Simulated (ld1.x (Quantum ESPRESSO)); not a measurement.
## PW91 RRKJ dataset for francium (Fr), scalar-relativistic all-electron reference.

* Element: francium (Fr)
* Generator: ld1.x (Quantum ESPRESSO) 7.5
* Type: norm-conserving RRKJ (Kleinman–Bylander form)
* Functional: PW91
* Relativity: scalar-relativistic
* Frozen core: [Xe] 4f14 5d10
* Valence charge: 9
* Reference configuration: 6s2 6p6 6d0 7s0.5 7p0 (charge +0.5)
* Partial waves: 6p (bound): rc 2.85 bohr; 6d (bound, empty): rc 4.20 bohr; 6s (bound): rc 2.45 bohr
* Local potential: the s channel
* Core correction: none
* rho0: 0.001

Occupied shells without a wave of their own: 7s. They enter only through the test configuration that unscreens the potential.

Poles of the logarithmic derivatives, all-electron (AE) and pseudo (PS). s: poles at -2.3, 0.5, 3.7 (AE) and -2.3, 0.3, 2.7 (PS) Ry. p: poles at -1.0, 1.3, 4.7 (AE) and -1.0, 1.2, 4.1 (PS) Ry. d: poles at 0.2, 2.6 (AE) and 0.2, 2.5 (PS) Ry. Test radius 4.55 bohr.

- Ghost test: no extra level below or beside the all-electron valence levels (p, d, s, f tested) (spherical-Bessel basis up to 400 Ry, 20 bohr box)
- Configuration tests: 5 of 7 tests not solved or not reliable; not counted: 6s2 6p6 6d0 7s0 7p1 (pseudo-atom not self-consistent, printed error -4.1 eV); 6s2 6p6 6d0 7s1 7p0 (an occupied level unbound or not found, printed error -1.4 eV); 6s2 6p6 6d0.5 7s0.5 7p0 (pseudo-atom not self-consistent, printed error -1.3 eV); 2 more

Time and hardware: the calculation behind this took 8.1 s (wall time) on one thread (processor not recorded).
